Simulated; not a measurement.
Species: Sr+. Configuration: [Ar] 3d10 4s2 4p5 5s1 4d1 (not the ground configuration). All-electron calculation, scalar-relativistic Kohn-Sham, exchange-only PBE, spin-polarised, spherical densities, finite nucleus; open shells are filled with parallel spins first (spin-orbit coupling, left out, can overturn this in heavy ions); Fermi nuclear charge, rms radius 4.224 fm. Program: a radial shooting solver on a logarithmic mesh with Libxc functionals.

Unscreened Slater integrals over Kohn-Sham orbitals (cm^-1). They are taken over the spin-up orbitals.

\begin{tabular}{lr}
integral & value \\ \hline
F0(4d,4d) & 77573 \\
F2(4d,4d) & 37883 \\
F4(4d,4d) & 24254 \\
F0(4d,5s) & 60317 \\
G2(4d,5s) & 18644 \\
F0(4d,4p) & 94260 \\
F2(4d,4p) & 41700 \\
G1(4d,4p) & 48809 \\
G3(4d,4p) & 29288 \\
F0(4d,4s) & 97308 \\
G2(4d,4s) & 31720 \\
F0(5s,5s) & 52924 \\
F0(5s,4p) & 66135 \\
G1(5s,4p) & 5240.5 \\
F0(5s,4s) & 67100 \\
G0(5s,4s) & 3163.7 \\
F0(4p,4p) & 128570 \\
F2(4p,4p) & 67492 \\
F0(4p,4s) & 136770 \\
G1(4p,4s) & 91907 \\
F0(4s,4s) & 146970 \\
\end{tabular}

Derived for the open shells (J is the average intra-shell exchange parameter used in DFT+U). 4p: J = F2/5 = 13500 cm^-1. 4d: Racah B = F2/49 - 5 F4/441 = 498.1 cm^-1, C = 35 F4/441 = 1925 cm^-1, C/B = 3.86, F4/F2 = 0.640, J = (F2 + F4)/14 = 4438 cm^-1.

The calculation behind this took 0.29 s (wall time) on one thread (processor not recorded).
